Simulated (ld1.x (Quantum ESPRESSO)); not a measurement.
thallium (Tl): TM pseudisation with LDA (PZ), fully relativistic reference atom.

thallium, norm-conserving Troullier–Martins (Kleinman–Bylander form), made with ld1.x (Quantum ESPRESSO) 7.5 (LDA (PZ), fully relativistic). Core [Xe] 4f14, reference 5d10 6s1 6p0 (charge +2). Waves: 6p (bound, empty): rc 2.15 bohr; 5d (bound): rc 1.34 bohr; 6s (bound): rc 2.10 bohr. Local part: the s channel. Core correction: Bessel-smoothed model core, default radius (core density twice the valence density).

Open shells are filled in proportion to 2j + 1 (rel_dist='average').

Results:

- Cutoffs needed: 70 Ry and 100 Ry (the cutoffs (Ry, on a coarse ladder) from which the occupation-weighted sum of valence levels, in a spherical-Bessel basis at the reference potential, stays within 10 and 1 mRy of its value at 400 Ry)
- Ghost test: no extra level below or beside the all-electron valence levels (p1/2, p3/2, d3/2, d5/2, s, f tested) (spherical-Bessel basis up to 400 Ry, 20 bohr box)
- Largest excitation error: -13 meV (all-electron minus pseudo) for 5d10 6s0 6p0, out of 7 test configurations

Generation and tests took about 1.8 s on one core of a shared server CPU.
